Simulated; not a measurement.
Harmonic frequencies (cm⁻¹) at PBE0-D4/def2-TZVP from the program: 119, 122, 185, 321, 518, 522, 615, 709, 729, 793, 824, 893, 905, 934, 939, 977, 1021, 1063, 1121, 1198, 1310, 1335, 1366, 1696, 2236, 2245, 2258, 2910, 3291, 3317.

(1) Which molecule is it?
A. `C=C1O[SiH]1OC`
B. `[SiH3]C1OC=CO1`
C. `CCC(=N)F`
D. `C=C(O)[SiH2]C=O`

Results:

(1) B.

Wall-clock times of runs on species here: PBE0-D4/def2-TZVP vibrational analysis (4 runs), 1.9 to 2.4 min each. They ran on 4 threads of various Arm Neoverse and Intel Xeon processors (where recorded). Some shared hosts; development build.
